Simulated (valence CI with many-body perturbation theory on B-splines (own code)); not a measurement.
**Og112+: electric-dipole lines**

Computed by configuration interaction combined with many-body perturbation theory (CI+MBPT): four valence electrons over a frozen Dirac-Fock core [He], a basis of 11 s, 11 p, 10 d, 8 f, 5 g, 2 h functions for each j, with the one-electron correlation potential Σ1, the two-electron term Σ2, the three-electron term Σ3, Breit, model QED; selected CI, second order for the rest, scaled by the run's own slope (own B-spline code, finite nucleus).

No measured spectrum was set against this ion. As an estimate, large intervals hold to a few tenths of a per cent, small ones and those within an open d or f shell to about a per cent. Among the levels kept, up to 1500 cm⁻¹ of a level comes from second order outside the variational space, and about a tenth of that is noise between levels of different J, which matters for small intervals. The start configuration was taken from a lighter ion of the sequence.

Lines 51 to 100 of 388 in falling wavelength, among levels below 49276 eV, chosen from the strongest by gf and those to the six lowest levels. Wavelengths and rates use the calculated energies. Electric multipoles are in the length gauge, E1 and E2 with the static RPA response of the core. Weak lines are less certain than strong ones. Lines between different terms over intervals too small for the method are left out, as are lines whose strength nearly cancels. The highest levels of a list are the least certain.

Levels are named by their leading jj configuration (3d3/2^4 stands for four electrons in 3d with j = 3/2), which in mixed levels can hold well under half, so a name can repeat and another be missing. Letters in brackets count levels of one name in rising energy.

```csv
λ vac (Å),Upper,Lower,A (s⁻¹),log gf,Branch %
27.99,(2s^2 2p1/2 3d5/2) J=2,(2s 2p1/2^2 3d3/2) J=1,2.63e+07,-4.81,0.0
27.85,(2s^2 2p1/2 3d5/2) J=3,(2s 2p1/2^2 3d3/2) J=2,4.25e+04,-7.46,0.0
27.84,(2s^2 2p1/2 3d5/2) J=2,(2s 2p1/2^2 3d3/2) J=2,1.27e+07,-5.13,0.0
27.44,(2s 2p1/2^2 3p1/2) J=0,(2s^2 2p1/2 3p1/2) J=1,4.48e+10,-2.30,0.1
26.59,(2p1/2^2 2p3/2^2) J=2,(2s 2p1/2 2p3/2^2) J=1 [b],1.27e+10,-2.17,0.0
26.46,(2p1/2^2 2p3/2^2) J=2,(2s 2p1/2 2p3/2^2) J=1 [a],2.30e+09,-2.92,0.0
26.17,(2p1/2^2 2p3/2^2) J=2,(2s 2p1/2 2p3/2^2) J=2 [b],1.71e+10,-2.06,0.0
25.13,(2s 2p1/2 2p3/2^2) J=2 [b],(2s^2 2p3/2^2) J=2,1.11e+10,-2.28,0.0
24.94,(2p1/2 2p3/2^3) J=1,(2s 2p3/2^3) J=2,2.92e+10,-2.09,0.0
24.87,(2s 2p1/2 2p3/2^2) J=1 [a],(2s^2 2p3/2^2) J=2,2.56e+09,-3.15,0.0
24.75,(2s 2p1/2 2p3/2^2) J=1 [b],(2s^2 2p3/2^2) J=2,1.46e+10,-2.40,0.0
24.72,(2p1/2 2p3/2^3) J=2,(2s 2p3/2^3) J=2,1.85e+10,-2.07,0.0
23.73,(2s 2p1/2^2 3s) J=0,(2s^2 2p1/2 3s) J=1,5.83e+09,-3.31,0.0
20.67,(2p1/2^2 2p3/2^2) J=0,(2s 2p1/2 2p3/2^2) J=1 [b],2.51e+10,-2.79,0.0
20.59,(2p1/2^2 2p3/2^2) J=0,(2s 2p1/2 2p3/2^2) J=1 [a],1.34e+11,-2.07,0.0
20.21,(2s 2p1/2^2 2p3/2) J=1,(2s^2 2p1/2 2p3/2) J=2,5.47e+10,-2.00,0.0
20.05,(2s 2p1/2^2 2p3/2) J=1,(2s^2 2p1/2 2p3/2) J=1,1.12e+10,-2.69,0.0
17.94,(2p1/2^2 2p3/2^2) J=2,(2s 2p1/2 2p3/2^2) J=3,1.12e+11,-1.57,0.0
17.27,(2p1/2^2 2p3/2^2) J=2,(2s 2p1/2 2p3/2^2) J=2 [a],3.11e+10,-2.16,0.0
14.22,(2s^2 2p1/2 4s) J=1,(2p1/2 2p3/2^3) J=2,5.17e+03,-9.33,0.0
14.20,(2s^2 2p1/2 4s) J=0,(2p1/2 2p3/2^3) J=1,4.92e+03,-9.83,0.0
14.14,(2s^2 2p1/2 4s) J=1,(2p1/2 2p3/2^3) J=1,9.61e+02,-10.06,0.0
12.95,(2s 2p1/2^2 3d5/2) J=3,(2s 2p1/2^2 3p3/2) J=2,2.69e+12,-0.32,0.0
12.89,(2s 2p1/2^2 3d5/2) J=2,(2s 2p1/2^2 3p3/2) J=1,2.50e+12,-0.51,0.0
12.80,(2s^2 2p1/2 3d5/2) J=2,(2s^2 2p1/2 3p3/2) J=1,2.57e+12,-0.50,0.0
12.73,(2s^2 2p1/2 3d5/2) J=3,(2s^2 2p1/2 3p3/2) J=2,2.85e+12,-0.31,0.0
12.73,(2s^2 2p1/2 3d5/2) J=2,(2s^2 2p1/2 3p3/2) J=2,3.01e+11,-1.44,0.0
12.62,(2s 2p1/2^2 3d5/2) J=2,(2s 2p1/2^2 3p3/2) J=2,2.96e+11,-1.45,0.0
10.11,(2s^2 2p1/2 4p1/2) J=1,(2s 2p3/2^3) J=1,3.26e+03,-9.82,0.0
9.902,(2s 2p1/2^2 3d5/2) J=3,(2s^2 2p1/2 3d3/2) J=2,1.54e+09,-3.80,0.0
9.889,(2s 2p1/2^2 3d5/2) J=2,(2s^2 2p1/2 3d3/2) J=1,2.98e+10,-2.66,0.0
9.773,(2s^2 2p1/2 4p1/2) J=0,(2s 2p3/2^3) J=1,6.16e+03,-10.05,0.0
9.707,(2s 2p1/2^2 3d5/2) J=2,(2s^2 2p1/2 3d3/2) J=2,1.02e+08,-5.14,0.0
9.394,(2s 2p1/2^2 4p1/2) J=1,(2p1/2 2p3/2^3) J=2,4.02e+03,-9.80,0.0
9.377,(2s 2p1/2^2 4p1/2) J=0,(2p1/2 2p3/2^3) J=1,1.68e+05,-8.65,0.0
9.362,(2s 2p1/2^2 4p1/2) J=1,(2p1/2 2p3/2^3) J=1,7.24e+03,-9.54,0.0
8.790,(2s^2 2p1/2 4p1/2) J=1,(2s 2p3/2^3) J=2,7.15e+04,-8.60,0.0
7.793,(2s 2p1/2^2 4s) J=1,(2s 2p3/2^3) J=1,1.70e+04,-9.33,0.0
7.653,(2s 2p1/2^2 4s) J=0,(2s 2p3/2^3) J=1,9.24e+04,-9.09,0.0
6.984,(2s 2p1/2^2 4s) J=1,(2s 2p3/2^3) J=2,1.18e+05,-8.59,0.0
3.014,(2s^2 2p1/2 3p3/2) J=1,(2s 2p1/2^2 3p1/2) J=0,8.95e+11,-2.44,0.3
3.007,(2s^2 2p1/2 3p3/2) J=2,(2s 2p1/2^2 3p1/2) J=1,3.66e+11,-2.61,0.1
3.004,(2s^2 2p1/2 3p3/2) J=1,(2s 2p1/2^2 3p1/2) J=1,1.84e+11,-3.13,0.1
2.918,(2s^2 2p1/2 3s) J=1,(2p1/2^2 2p3/2^2) J=0,2.17e+05,-9.08,0.0
2.898,(2s^2 2p1/2 3d3/2) J=1,(2s 2p1/2^2 3s) J=0,1.11e+13,-1.38,0.1
2.838,(2s^2 2p1/2 3d3/2) J=2,(2s 2p1/2^2 3s) J=1,5.92e+10,-3.45,0.0
2.829,(2s^2 2p1/2 3s) J=1,(2p1/2^2 2p3/2^2) J=2,1.76e+07,-7.20,0.0
2.823,(2s^2 2p1/2 3d3/2) J=1,(2s 2p1/2^2 3s) J=1,1.10e+12,-2.40,0.0
2.784,(2s 2p3/2^3) J=2,(2s 2p1/2^2 3d5/2) J=2,7.01e+04,-9.39,0.0
2.768,(2s 2p3/2^3) J=2,(2s 2p1/2^2 3d5/2) J=3,9.76e+05,-8.25,0.0
```

Cost: the calculation behind this took 2.2 min on one thread of Arm Neoverse V2. The host was shared with other jobs, which can slow a run.
